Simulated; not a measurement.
Reactions of AlClH3NZn, SMILES `[NH2][Zn][AlH][Cl]`.

Computed with an electronic-structure code on PBE0-D4/def2-TZVP structures; ΔE is electronic, products minus reactants. CBS: MP2 limit from def2 TZ/QZ plus the TZ coupled-cluster correction, frozen cores. This one scheme is used for every species. Functionals use def2-TZVPP. B3LYP here is the variant with VWN-RPA as its local correlation; programs differ in this. For Br outer-core shells are correlated without core-valence functions, which leaves a few kJ/mol of doubt a bond. Scalar relativity is left out up to krypton. Each species was taken in one conformer, which may not be the lowest. Close contacts that the SMILES don't draw, and that count in the energies: O···B 1.68 Å in `BCO`.

| reaction | CCSD(T)/CBS(def2) (kcal/mol) |
| --- | --- |
| `[NH2][Zn][AlH][Cl]` + `COCF` → `[NH2][Zn][O]CF` + `[CH3][AlH][Cl]` | ? |
| `[NH2][Zn][AlH][Cl]` + `BCO` → `BC[O][AlH][Cl]` + `[NH2][ZnH]` | -24.1 |
| `[NH2][Zn][AlH][Cl]` + `O[SiH2]OCF` → `O[SiH2][AlH][Cl]` + `[NH2][Zn][O]CF` | 23.2 |
| `[NH2][Zn][AlH][Cl]` + `BOC(C)C` → `CC(C)[O][AlH][Cl]` + `[BH2][Zn][NH2]` | 15.3 |
| `[NH2][Zn][AlH][Cl]` + HBr → `[NH2][Zn][Br]` + `[AlH2][Cl]` | ? |
| `[NH2][Zn][AlH][Cl]` + CH₃OH → `C[O][Zn][NH2]` + `[AlH2][Cl]` | 2.5 |
| `[NH2][Zn][AlH][Cl]` + CH₃SH → `C[S][Zn][NH2]` + `[AlH2][Cl]` | -10.7 |
| `[NH2][Zn][AlH][Cl]` + `CSCF` → `C[S][AlH][Cl]` + `[NH2][Zn][CH2]F` | -16.5 |
| `[NH2][Zn][AlH][Cl]` + CH₄ → `[CH3][Zn][NH2]` + `[AlH2][Cl]` | ? |
| `[NH2][Zn][AlH][Cl]` + HCl → `[Cl][AlH][Cl]` + `[NH2][ZnH]` | -30.0 |

Q: Fill in the missing values. (Best estimate.)

A: Computed: `[NH2][Zn][AlH][Cl]` + `COCF` → `[NH2][Zn][O]CF` + `[CH3][AlH][Cl]`: -25.3 kcal/mol; `[NH2][Zn][AlH][Cl]` + HBr → `[NH2][Zn][Br]` + `[AlH2][Cl]`: -26.9 kcal/mol; `[NH2][Zn][AlH][Cl]` + CH₄ → `[CH3][Zn][NH2]` + `[AlH2][Cl]`: +14.0 kcal/mol.

Largest T1 diagnostic: 0.016, for `C[O][Zn][NH2]`.

Wall times of runs on species here (2 to 14 atoms): PBE0-D4/def2-TZVPP single point (26 runs), 0.2 to 12 s each on 2 to 4 threads; PBE0-D4/def2-TZVP vibrational analysis (24 runs), 1.5 s to 2.8 min each on 2 to 4 threads, plus one NVIDIA H100 GPU for 2 of the runs. They ran on various AMD EPYC, Arm Neoverse and Intel Xeon processors (where recorded). Some hosts and some GPUs were shared with other jobs. The program was a development build.
